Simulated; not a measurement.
Input (B97M-V/def2-TZVPD):

Input:
```yaml
crystal:
  periodic: [false, false, false]
  atoms:
    - {symbol: Zn, position_ang: [-0.30827856, -0.15207599, -0.24021930]}
    - {symbol: O, position_ang: [1.02502665, 0.39964584, 0.78710579]}
    - {symbol: H, position_ang: [1.04814358, 1.36511309, 0.90973271]}
basis:
  gaussian:
    orbitals: def2-TZVPD
hamiltonian:
  xc: {name: B97M-V}
total_charge: 1
output: {forces: true}
```

End of the output:

```
699 factors; their error is unknown
mean field: 0.29 GiB planned
mean field evaluation 1: about -50437.4114 eV, gradient 1.3e2 eV
mean field evaluation 2: about -50203.3740 eV, gradient 2.2e2 eV
mean field evaluation 4: about -50461.1762 eV, gradient 4.6e1 eV
mean field evaluation 8: about -50464.4349 eV, gradient 1.3e-1 eV
mean field evaluation 16: about -50464.4012 eV, gradient 3.2e-4 eV
mean field -50464.40118001 eV, -1854.5325373656 hartree, gradient 3.1e-5 eV, S^2 0.000000; 0 other end points of the search recorded, 0 dependent functions left out
the calculation of the forces begins
reference -50464.40125446 eV, -1854.5325401018 hartree; 19, 19 occupied and 81, 81 virtual orbitals, 699 factors
Total energy: -50464.40125446 eV, -1854.5325401018 hartree
Atom 0 at    -0.308279    -0.152076    -0.240219 Å, force     0.191366     0.129351     0.152950 eV/Å
Atom 1 at     1.025027     0.399646     0.787106 Å, force    -0.117309     0.070357    -0.077350 eV/Å
Atom 2 at     1.048144     1.365113     0.909733 Å, force    -0.074058    -0.199708    -0.075600 eV/Å
Dipole moment:    -0.607931    -0.032622    -0.444410 e Å
```
